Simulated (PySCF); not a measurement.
Species: `CS(=O)(=O)C[C@H](F)C#N`. The columns A, B, C and D hold Mulliken, IAO, Hirshfeld and ESP-fitted charges (e) of one PBE0/pcSseg-1 density (PySCF), in a shuffled order. Coordinates in Å (GFN2-xTB); the density's dipole moment is (-2.38, -1.18, -1.61) D.

```json
{"atom": "C1", "x": "-2.079", "y": "0.203", "z": "-0.420", "A": "-0.635", "B": "-0.117", "C": "-0.654", "D": "-0.357"}
{"atom": "S2", "x": "-0.899", "y": "0.544", "z": "0.905", "A": "+1.996", "B": "+0.527", "C": "+1.089", "D": "+0.920"}
{"atom": "O3", "x": "-1.475", "y": "0.137", "z": "2.153", "A": "-0.888", "B": "-0.318", "C": "-0.531", "D": "-0.518"}
{"atom": "O4", "x": "-0.419", "y": "1.892", "z": "0.785", "A": "-0.895", "B": "-0.306", "C": "-0.521", "D": "-0.532"}
{"atom": "C5", "x": "0.538", "y": "-0.560", "z": "0.578", "A": "-0.478", "B": "-0.080", "C": "-0.517", "D": "-0.356"}
{"atom": "C6", "x": "1.379", "y": "0.062", "z": "-0.519", "A": "+0.142", "B": "+0.087", "C": "+0.321", "D": "+0.176"}
{"atom": "F7", "x": "0.729", "y": "-0.081", "z": "-1.732", "A": "-0.309", "B": "-0.084", "C": "-0.243", "D": "-0.314"}
{"atom": "C8", "x": "2.692", "y": "-0.557", "z": "-0.603", "A": "+0.122", "B": "+0.083", "C": "+0.298", "D": "+0.102"}
{"atom": "N9", "x": "3.716", "y": "-1.057", "z": "-0.662", "A": "-0.195", "B": "-0.187", "C": "-0.402", "D": "-0.212"}
{"atom": "H10", "x": "-2.906", "y": "0.890", "z": "-0.291", "A": "+0.192", "B": "+0.074", "C": "+0.239", "D": "+0.180"}
{"atom": "H11", "x": "-2.416", "y": "-0.819", "z": "-0.313", "A": "+0.179", "B": "+0.065", "C": "+0.210", "D": "+0.160"}
{"atom": "H12", "x": "-1.597", "y": "0.369", "z": "-1.374", "A": "+0.187", "B": "+0.054", "C": "+0.219", "D": "+0.171"}
{"atom": "H13", "x": "0.164", "y": "-1.542", "z": "0.300", "A": "+0.181", "B": "+0.064", "C": "+0.205", "D": "+0.182"}
{"atom": "H14", "x": "1.090", "y": "-0.619", "z": "1.512", "A": "+0.198", "B": "+0.076", "C": "+0.208", "D": "+0.203"}
{"atom": "H15", "x": "1.478", "y": "1.144", "z": "-0.341", "A": "+0.202", "B": "+0.061", "C": "+0.080", "D": "+0.196"}
```

Task: Which column most likely holds the ESP-fitted charges?

Result: C. Σ q r misses the density's dipole by 0.02 D (C), 0.64 D (D), 0.75 D (B), 1.81 D (A). Charges fitted to the outside potential are the only set here that is tied to the molecule's multipoles.

Task: And the Hirshfeld charges?

Result: B. The mean sizes are 0.146 e (B), 0.305 e (D), 0.383 e (C), 0.453 e (A), and Hirshfeld charges are commonly the smallest of these schemes.

As computed, A = IAO, B = Hirshfeld, C = ESP-fitted, D = Mulliken. Hydrogens on carbon: IAO +0.18 to +0.20, Hirshfeld +0.05 to +0.08, ESP-fitted +0.08 to +0.24, Mulliken +0.16 to +0.20 e.

The IAO scheme projects the occupied orbitals on a minimal set of polarised atomic orbitals and counts the electrons in each atom's part of it. The Hirshfeld scheme weights the molecular density at each point by an atom's share of the summed free-atom densities.

The structure is a single GFN2-xTB conformer in the gas phase; no vibrational or solvent corrections.

The run behind these numbers computed NMR shieldings as well. Rough CPU time on one thread of a shared machine: about 80 s.

Conformer computed: `[CH3:1][S:2](=[O:3])(=[O:4])[CH2:5][C@H:6]([F:7])[C:8]#[N:9]`: C1–S2–C5–C6 79°, S2–C5–C6–F7 -74°.

Cost: the PBE0/pcSseg-1 NMR shielding run behind this (15 atoms in its input) took 80 s of wall time on one thread (processor not recorded).
